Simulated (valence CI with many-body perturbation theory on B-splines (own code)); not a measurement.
**Level structure of Pa¹⁰⁺**

Computed by relativistic CI+MBPT: three valence electrons over a frozen Dirac-Fock core [Xe] 4f14 5d10, radial functions for each j: 8 s, 8 p, 9 d, 9 f, 6 g, 3 h, 2 i, with the one-electron correlation potential Σ1 (screened to all orders), the two-electron term Σ2, the three-electron term Σ3, Breit, model QED; selected single and double excitations, second order for the rest, scaled by the run's own slope (own B-spline code, finite nucleus).

No measured levels were compared; by estimate levels hold to about 250 cm⁻¹ or 0.2 % of their energy and the worst to 1 %, as in measured heavy ions of charge 2 to 7; those with d or f electrons hold less well. Core correlation moves these levels by up to 16000 cm⁻¹, and in measured spectra 5 to 20 % of such shifts remained as error; rates that hang on mixing are uncertain with them.

Levels 46 to 67 of 67, with energies above the lowest level, 6s²6p ²P°_1/2. "Leading %" is the weight of the configuration and term that name the level; weights of strongly mixed levels are sums over their largest components and can fall short. Lifetimes count E1, E2, E3, M1 and M2 decay at the calculated energies, and are blank where another channel may lead or the interval is too uncertain; long ones can be off by a factor of two.

```
No.  Configuration  Term     J  E (cm⁻¹)  Leading %      g  Second component  Lifetime
 46          5f²6s    ⁴F   7/2    469100         96  1.227                      144 ns
 47          5f²6s    ⁴H  13/2    469380         98  1.228                      645 μs
 48          5f²6s    ⁴F   9/2    470530         76  1.276     19 % 5f²6s ²G    227 ns
 49          5f²6s    ²H   9/2    477350         63  1.005     19 % 5f²6s ²G   21.9 ns
 50          5f²6s    ²G   7/2    478280         82  0.913     10 % 5f²6s ²F   2.47 ns
 51          5f²6s    ²F   5/2    481890         41  1.159     27 % 5f²6s ²D    984 ps
 52          5f²6s    ²G   9/2    481980         56  1.067     32 % 5f²6s ²H   12.4 ns
 53          5f²6s    ⁴P   1/2    482670         97  2.647                     14.8 ns
 54          5f²6s    ⁴P   3/2    484100         91  1.653      7 % 5f²6s ²D   6.40 ns
 55          5f6p²   ⁴G°   5/2    484650         27  0.884    21 % 5f6p² ²F°    146 ps
 56          5f²6s    ²H  11/2    484980         81  1.061     18 % 5f²6s ²I    321 μs
 57          5f²6s    ⁴P   5/2    485320         50  1.237     47 % 5f²6s ²F   5.56 ns
 58         6s6p6d   ⁴F°   3/2    487490         78  0.528   14 % 6s6p6d ²D°   97.7 ps
 59          5f²6s    ²D   3/2    489370         78  0.898      8 % 5f²6s ⁴P    593 ps
 60          5f²6s    ²I  13/2    489910         98  1.079                      250 μs
 61          5f²6s    ²F   7/2    490420         88  1.121      8 % 5f²6s ²G   2.96 ns
 62          5f²6s    ²I  11/2    490790         82  0.953     17 % 5f²6s ²H    251 μs
 63          5f²6s    ²D   5/2    493410         63  1.257     23 % 5f²6s ⁴P    590 ps
 64          5f6p²   ²F°   7/2    498660         28  1.152    19 % 5f6p² ⁴D°    115 ps
 65         6s6p6d   ⁴F°   5/2    499190         45  1.025   14 % 6s6p6d ²D°    101 ps
 66          5f²6s    ²P   1/2    500740         95  0.717                     5.28 ns
 67          5f²6s    ²P   3/2    504550         92  1.298      6 % 5f²6s ²D   2.20 ns
```

Names give the largest LS component (configuration and term), which can be under half, so a name can repeat, a term be missing and a line seem to break the LS rules; names also repeat where a configuration has a term twice.

Run time: the calculation behind this took 3.5 min of wall time on one thread of Intel Xeon at 2.3 GHz. The host was shared with other jobs, which can slow a run.
